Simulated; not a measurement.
The americium ion Am2+, configuration [Rn] 5f7.

All-electron calculation, scalar-relativistic Kohn-Sham, PBE, spin-polarised, spherical densities, finite nucleus; open shells are filled with parallel spins first (spin-orbit coupling, left out, can overturn this in heavy ions); Fermi nuclear charge, rms radius 5.9048 fm. Program: a radial shooting solver on a logarithmic mesh with Libxc functionals.

Energy parts (hartree):
total: -30365.6628
kinetic: 36155.6912
electron-nucleus: -77234.0238
Hartree: 11212.8473
exchange-correlation: -500.1775

Orbitals (lengths in bohr, moments of r in powers of bohr; r(90%) holds 90 % of the orbital's charge):
| orbital | occ. | eigenvalue (hartree) | <r^2> | r(90%) | <1/r> |
|---|---|---|---|---|---|
| 1s down | 1 | -4608.828 | 0.0002390 | 0.0242 | 130.0 |
| 1s up | 1 | -4608.827 | 0.0002390 | 0.0242 | 130.0 |
| 2s up | 1 | -872.9050 | 0.003554 | 0.0854 | 30.67 |
| 2s down | 1 | -872.9044 | 0.003554 | 0.0854 | 30.67 |
| 2p up | 3 | -717.4294 | 0.003231 | 0.0840 | 25.17 |
| 2p down | 3 | -717.4289 | 0.003231 | 0.0840 | 25.17 |
| 3s up | 1 | -223.0196 | 0.02276 | 0.207 | 11.27 |
| 3s down | 1 | -222.9930 | 0.02276 | 0.207 | 11.28 |
| 3p up | 3 | -180.1707 | 0.02471 | 0.218 | 9.738 |
| 3p down | 3 | -180.1428 | 0.02471 | 0.218 | 9.739 |
| 3d up | 5 | -144.6846 | 0.02063 | 0.206 | 9.000 |
| 3d down | 5 | -144.6628 | 0.02063 | 0.206 | 9.000 |
| 4s up | 1 | -58.20733 | 0.1043 | 0.435 | 4.932 |
| 4s down | 1 | -58.19030 | 0.1043 | 0.435 | 4.931 |
| 4p up | 3 | -44.21904 | 0.1227 | 0.474 | 4.305 |
| 4p down | 3 | -44.20503 | 0.1227 | 0.474 | 4.304 |
| 4d up | 5 | -30.73363 | 0.1333 | 0.503 | 3.888 |
| 4d down | 5 | -30.71813 | 0.1333 | 0.503 | 3.888 |
| 4f up | 7 | -16.67679 | 0.1301 | 0.515 | 3.548 |
| 4f down | 7 | -16.65158 | 0.1299 | 0.515 | 3.548 |
| 5s up | 1 | -13.45962 | 0.4396 | 0.884 | 2.245 |
| 5s down | 1 | -13.37458 | 0.4372 | 0.882 | 2.253 |
| 5p up | 3 | -9.07867 | 0.5621 | 1.01 | 1.927 |
| 5p down | 3 | -8.96615 | 0.5583 | 1.00 | 1.935 |
| 5d up | 5 | -4.62348 | 0.7750 | 1.20 | 1.605 |
| 5d down | 5 | -4.48468 | 0.7696 | 1.20 | 1.614 |
| 6s up | 1 | -2.41251 | 2.134 | 1.96 | 0.9554 |
| 6s down | 1 | -2.27217 | 2.182 | 1.99 | 0.9437 |
| 6p up | 3 | -1.37754 | 3.321 | 2.48 | 0.7505 |
| 6p down | 3 | -1.27144 | 3.474 | 2.55 | 0.7320 |
| 5f up | 7 | -0.63728 | 2.104 | 2.12 | 1.028 |
| 5f down | 0 | -0.49844 | 2.405 | 2.29 | 0.9965 |

The highest occupied level is 5f up at -17.341 eV. The density falls to 0.001 e/bohr^3 at r = 3.68 bohr. The electron density at the nucleus is 8.752e+06 e/bohr^3 (large components only). For comparison, the ionisation energy in NIST's Atomic Spectra Database is 21.7 eV (semi-empirical). In exact Kohn-Sham theory the highest level is minus the ionisation energy, but local and semilocal functionals leave it too shallow, through self-interaction and a potential that decays too fast; potentials with the right tail come closer.

The calculation behind this took 0.36 s on one thread (processor not recorded).
